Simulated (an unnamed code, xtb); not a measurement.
# C5H9FSi2: which of two isomers lies lower

Structure X: `C=C[SiH2]C#C[Si@H](C)F`, a singlet. Structure Y: `CC#C[C@@H]1[SiH2]C[Si@H]1F`, a singlet. Both are isolated molecules in the gas phase, relaxed with B3LYP-D3(BJ)/def2-SVP; the shapes shown needn't be the lowest conformers.

X (Å):

```json
{"atom": "C", "x (Å)": "2.0759", "y (Å)": "3.3793", "z (Å)": "0.2193"}
{"atom": "C", "x (Å)": "2.4094", "y (Å)": "2.1954", "z (Å)": "-0.3120"}
{"atom": "C", "x (Å)": "0.9323", "y (Å)": "-0.4377", "z (Å)": "-0.7115"}
{"atom": "C", "x (Å)": "0.7225", "y (Å)": "-1.5380", "z (Å)": "-0.2150"}
{"atom": "C", "x (Å)": "-0.3542", "y (Å)": "-2.9460", "z (Å)": "2.2507"}
{"atom": "F", "x (Å)": "1.7879", "y (Å)": "-3.9720", "z (Å)": "0.6833"}
{"atom": "Si", "x (Å)": "1.2774", "y (Å)": "1.2219", "z (Å)": "-1.4371"}
{"atom": "Si", "x (Å)": "0.3745", "y (Å)": "-3.1666", "z (Å)": "0.5510"}
{"atom": "H", "x (Å)": "1.1032", "y (Å)": "3.8468", "z (Å)": "0.0275"}
{"atom": "H", "x (Å)": "2.7567", "y (Å)": "3.9371", "z (Å)": "0.8724"}
{"atom": "H", "x (Å)": "3.3965", "y (Å)": "1.7754", "z (Å)": "-0.0771"}
{"atom": "H", "x (Å)": "-0.0077", "y (Å)": "1.9584", "z (Å)": "-1.5975"}
{"atom": "H", "x (Å)": "1.9006", "y (Å)": "1.0064", "z (Å)": "-2.7742"}
{"atom": "H", "x (Å)": "-0.4974", "y (Å)": "-3.9602", "z (Å)": "-0.3509"}
{"atom": "H", "x (Å)": "0.3275", "y (Å)": "-2.3616", "z (Å)": "2.8884"}
{"atom": "H", "x (Å)": "-1.3134", "y (Å)": "-2.4068", "z (Å)": "2.1892"}
{"atom": "H", "x (Å)": "-0.5342", "y (Å)": "-3.9207", "z (Å)": "2.7315"}
```

Y (Å):

```xyz
17

C    -2.2693    4.8089   -1.4719
C    -1.9974    3.4186   -1.1215
C    -1.7645    2.2606   -0.8395
C    -1.5175    0.8891   -0.4597
C    -1.9997   -1.0645    1.3618
F     0.7185    0.1092    1.3340
Si   -2.9762   -0.3338   -0.1115
Si   -0.8768    0.4510    1.2810
H    -1.8480    5.0621   -2.4592
H    -1.8306    5.5048   -0.7371
H    -3.3529    5.0106   -1.5134
H    -0.8494    0.3789   -1.1827
H    -4.2067    0.3871    0.3129
H    -3.2852   -1.2753   -1.2241
H    -2.5362   -1.2688    2.2989
H    -1.4571   -1.9780    1.0638
H    -1.1467    1.4989    2.2973
```

Runs give these differences E(Y) − E(X): GFN2-xTB −13.8 kcal/mol; HF/STO-3G −11.0 kcal/mol (at GFN2-xTB geometries); r2SCAN-D4/def2-SVP −2.6 kcal/mol (at GFN2-xTB geometries).

Estimate E(Y) − E(X) at the level CCSD(T)/def2-SVP + ΔMP2/def2-TZVPP.

Calculated at CCSD(T)/def2-SVP + ΔMP2/def2-TZVPP: E(Y) − E(X) = +3.9 kcal/mol, so structure X lies lower.

Level by level:

```csv
level,geometry,E(Y) − E(X) (kcal/mol),departure from the last row (kcal/mol),"job, with rough time for the two"
GFN2-xTB,GFN2-xTB,−13.8,−17.7,optimisation
HF/STO-3G,GFN2-xTB,−11.0,−14.8,"single point, 0.46 s"
r2SCAN-D4/def2-SVP,GFN2-xTB,−2.6,−6.5,"single point, 4.7 s"
B3LYP-D3(BJ)/def2-SVP,B3LYP-D3(BJ)/def2-SVP,−1.1,−5.0,"optimisation, 1.8 min"
HF/def2-SVP,B3LYP-D3(BJ)/def2-SVP,+6.9,+3.0,part of the CCSD(T) run
MP2/def2-SVP,B3LYP-D3(BJ)/def2-SVP,−1.2,−5.1,part of the CCSD(T) run
CCSD(T)/def2-SVP,B3LYP-D3(BJ)/def2-SVP,+1.9,−2.0,single point
CCSD(T)/def2-SVP + ΔMP2/def2-TZVPP,B3LYP-D3(BJ)/def2-SVP,+3.9,,"single point, 2.3 min"
```

As drawn, Y has 2 C–C in place of 1 C=C. Structure X has no ring, Y a 4-membered ring.

GFN2-xTB, HF/STO-3G, r2SCAN-D4/def2-SVP, B3LYP-D3(BJ)/def2-SVP, MP2/def2-SVP put the two in the other order. The largest departure from CCSD(T)/def2-SVP + ΔMP2/def2-TZVPP is that of GFN2-xTB, 17.7 kcal/mol. A small imaginary or near-zero mode remains, so no thermal terms are given. The last row adds to CCSD(T) the change of the MP2 difference between the two basis sets, here +2.0 kcal/mol.

The correlated steps freeze 16 core orbitals. Codes used: unnamed code, xtb 6.7.1; the last row on 4 threads of Arm Neoverse V1 on a shared host.
